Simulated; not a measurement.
Here is a job for the program.
Input:
```yaml
crystal:
  periodic: [false, false, false]
  atoms:
    - {symbol: Cl, position_ang: [-1.09131768, -1.27170277, 0.02712071]}
    - {symbol: C, position_ang: [0.00539435, 0.01040993, 0.30391846]}
    - {symbol: Cl, position_ang: [1.64601907, -0.31080857, -0.05437815]}
    - {symbol: Cl, position_ang: [-0.55660528, 1.57883724, -0.08000789]}
basis:
  gaussian:
    orbitals: def2-TZVPD
magnetization: {spin_polarized: true, initial_magnetization: 1}
correlation: {method: mp2}
```

Question: What is the computed SCF-reference <S^2> (MP2/def2-TZVPD)?

Answer: 0.769

Question: What number of basis functions does MP2/def2-TZVPD give?

Answer: 175
